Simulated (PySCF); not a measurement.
Ranking problems on computed properties.

Each SMILES stands for a single optimised conformer of the isolated species, non-relativistic unless stated. Electronic properties by PySCF.

Dipoles, sizes and rotational constants follow the conformer. The torsions of the flexible species, by atom-mapped SMILES:
- `[CH3:1][C:2]([OH:3])[C@@:4]1([F:5])[CH:6]=[C:7]1[C:8]#[N:9]`: C1–C2–C4–F5 17°, H–O3–C2–C1 -1°
- `[CH2+:1][CH:2][CH2:3][OH:4]`: C1–C2–C3–O4 179°, H–O4–C3–C2 1°
- `[CH2:1][CH2:2][CH:3]([SiH3:4])[SiH3:5]`: C1–C2–C3–Si4 -49°
- `[N:1]#[C:2][C:3]([F:4])[C@H:5]1[O:6][CH:7]=[C:8]1[F:9]`: C2–C3–C5–O6 -41°

The conformers of `[CH2+][C]1CC[C@](C)(O)C1` [charge +1 and doublet state] aren't listed.

Question: Rank by smallest rotational constant, highest first (GFN2-xTB).
A. `[CH2]CC([SiH3])[SiH3]` [radical]
B. `N#C[C](F)[C@H]1OC=C1F` [radical]
C. `[CH2+][CH]CO` [radical]
D. `N#CC1=C[C@@]1([C](O)C)F` [radical]
E. `C(C1(CC1)[CH2])#C` [radical]

Answer: C (3.849 GHz), E (2.487 GHz), A (1.457 GHz), B (1.175 GHz), D (1.045 GHz).

By how much do the two ends of that ranking differ?

By 2.804 GHz, between `[CH2+][CH]CO` [charge +1 and doublet state] and `C[C](O)[C@@]1(F)C=C1C#N` [doublet state].

Question: Rank by isotropic g value, lowest first (unrestricted B3LYP/pcH-1, mean-field spin–orbit at GFN2-xTB geometries).
A. `[CH2+][C]1CC[C@](C)(O)C1` [radical]
B. `N#C[C](F)[C@H]1OC=C1F` [radical]
C. `[CH2]CC([SiH3])[SiH3]` [radical]
D. `[CH2+][CH]CO` [radical]

Answer: C (2.00266), B (2.00384), A (2.00399), D (2.00422).

Time and hardware: 6 timed runs behind this (inputs of 10 to 20 atoms) needed 16 to 98 s of wall time each (median 58 s), on one thread of various Arm Neoverse and Intel Xeon processors. The hosts were shared with other jobs, which can slow a run.
